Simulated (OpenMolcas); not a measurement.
How basis sets differ on CH2ClNSi (SMILES N#C[SiH2]Cl)

CH2ClNSi has 6 atoms, charge 0, and is taken as a singlet. SMILES: `N#C[SiH2]Cl`. The shape is that of a PBE0-D4/def2-TZVP optimisation.

Quantity: the HOMO–LUMO gap, in eV. The values are calculated.

```csv
level,kind,program,value (eV),CPU time
HF/ANO-R0 (sfX2C),Hartree–Fock,OpenMolcas,15.02,1.9 s
HF/ANO-RCC-MB (DKH2),Hartree–Fock,OpenMolcas,15.94,2.3 s
HF/STO-3G,Hartree–Fock,OpenMolcas,18.47,2.9 s
HF/3-21G,Hartree–Fock,OpenMolcas,15.01,3.5 s
HF/6-31G,Hartree–Fock,OpenMolcas,14.81,1.7 s
HF/def2-SVPD,Hartree–Fock,OpenMolcas,14.84,20 s
```

The values span 14.81 to 18.47 eV. A Hartree–Fock LUMO above zero doesn't converge with the basis: it sinks as sets grow more diffuse. Orbital gaps aren't excitation energies. CPU times are rough (shared hosts, several kinds of processor and program).

Hardware for the timed runs behind this: one thread of Intel Xeon 6975P-C (Granite Rapids) or Intel Xeon Platinum 8259CL (Skylake/Cascade Lake). The machines were shared with other jobs.
